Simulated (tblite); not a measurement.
C5H10ClNSi2.
Geometry (GFN2-xTB, Å), atoms numbered from 1 in this order:
```
atom  x, y, z in Å
N1    -0.823    1.454    3.179
C2    -0.502    1.532    2.081
Si3    0.007    1.642    0.282
C4    -1.309    0.690   -0.706
C5    -1.385   -0.805   -0.384
C6    -0.119   -1.590   -0.701
Cl7    0.311   -1.388   -2.437
Si8    1.438   -1.129    0.317
C9     1.673    0.746    0.115
H10    0.052    3.069   -0.061
H11   -1.113    0.805   -1.773
H12   -2.295    1.124   -0.527
H13   -1.594   -0.944    0.681
H14   -2.221   -1.238   -0.943
H15   -0.338   -2.655   -0.595
H16    2.568   -1.890   -0.214
H17    1.159   -1.481    1.714
H18    2.085    0.953   -0.872
H19    2.396    1.116    0.838
```

All values are computed: GFN2-xTB (tblite) harmonic vibrations without scaling, gas phase. The method is semi-empirical: single wavenumbers can be off by several per cent or more. Modes of hydrogen on silicon can be 10 to 20 % off. One conformer, not necessarily the lowest.

Harmonic wavenumbers (cm⁻¹): 44.1, 61.6, 86.3, 139.0, 171.5, 211.0, 230.9, 272.9, 294.9, 335.0, 362.2, 455.4, 499.6, 560.1, 575.3, 584.8, 594.1, 613.0, 653.9, 699.8, 709.9, 730.4, 759.0, 772.2, 792.6, 816.7, 959.2, 966.9, 997.9, 1114.6, 1117.6, 1133.1, 1154.6, 1203.8, 1258.8, 1303.5, 1347.9, 1441.6, 1470.5, 1486.0, 2225.5, 2242.4, 2273.1, 2351.9, 2931.6, 2941.9, 2955.0, 2972.8, 2988.6, 2991.3, 3007.6.

A = 1673, B = 686.5, C = 625.0 MHz; mass 175.004 u (most abundant isotopes); point group C1, symmetry number 1.

Zero-point energy?

½Σν̃ = 29432 cm⁻¹ = 352.08 kJ/mol.

What is S at 400 K and 1 bar for an ideal gas of classical rigid rotors and harmonic oscillators?

Translation 179.38, rotation 131.21, vibration 195.56: S = 506.1 J/(mol K).

And Cp and H(400 K) − H(0)?

Cp = 231.25 J/(mol K), of which vibrations give 197.99 (their classical limit is 51 R = 424.0); H(400 K) − H(0) = 54.31 kJ/mol without the zero-point energy, 41.01 from vibrations.

Blend soft modes into free rotors: weight 1/[1 + (100 cm⁻¹/ν̃)⁴] for the oscillator and the rest for a rotor with moment μB/(μ + B), μ = h/(8π²ν), B = 10⁻⁴⁴ kg m². What vibrational entropy results?

180.36 J/(mol K) in place of 195.56, which changes −T·S at 400 K by +6.08 kJ/mol.

Which modes carry the vibrational entropy at 400 K?

44.1 cm⁻¹: 23.63; 61.6 cm⁻¹: 20.86; 86.3 cm⁻¹: 18.07; 139.0 cm⁻¹: 14.16; 171.5 cm⁻¹: 12.46; 211.0 cm⁻¹: 10.80 J/(mol K); the other 45 give 95.56 together.

How do the functions run with temperature in this model?

```tsv
T (K)	S (J/(mol K))	Cp (J/(mol K))	H − H(0) (kJ/mol)	G − H(0) (kJ/mol)	ln q(vib)
50	256.9	57.7	2.17	-10.67	0.63
100	305.2	84.6	5.73	-24.78	2.00
298.15	444.6	188.0	32.88	-99.68	8.03
373.15	490.4	220.8	48.24	-134.76	10.36
500	561.5	264.7	79.18	-201.57	14.24
750	680.8	322.9	153.22	-357.36	21.44
1000	779.1	360.2	238.93	-540.22	27.95
```

q(vib) and H(0) count from the zero-point level.

What must be added to the electronic energy to get the Gibbs energy at 400 K and 1 bar?

ZPE + [H(400 K) − H(0)] − T·S = 352.08 + 54.31 − 202.46 = 203.93 kJ/mol.

Hindered rotation and anharmonicity are outside this model. Other conformers, if any are populated, would add a mixing term that is left out. The structure is chiral; the term R ln 2 for an equal mix with its mirror image is left out.

Cost: the GFN2-xTB harmonic vibrations run behind this (19 atoms in its input) needed 1.9 s of wall time on one thread of Arm Neoverse N1. The host was shared with other jobs, which can slow a run.
